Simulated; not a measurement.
The gradient vanishes at this geometry of [GaH3(SiH3)]−.

```xyz
8

Ga    -1.3098     0.0000     0.0626
Si     1.1669     0.0000    -0.0555
H      1.9182     0.0000     1.2670
H      1.8204    -1.1753    -0.7662
H      1.8204     1.1753    -0.7662
H     -1.8417     1.3337    -0.6832
H     -1.7325     0.0000     1.6243
H     -1.8417    -1.3337    -0.6832
```
Charge -1, spin multiplicity 1.

Q: A frequency calculation with PBE/def2-TZVPD, restricted follows. What does it show?

A: First-order saddle, 114i cm⁻¹. Modes (cm⁻¹): 114i, 273, 327, 327, 496, 496, 669, 726, 726, 855, 921, 921 (the lowest ones). The lowest imaginary mode moves all six hydrogens, in a torsion about the Ga–Si bond. Stepping along it and relaxing lowers the energy by 0.78 kcal/mol: the bonds are kept, in a shape that is tetrahedral (that point against this one: another conformation, H–Ga–Si–H torsions 60° against 0/120°), and the point group is then C3v (minimum).
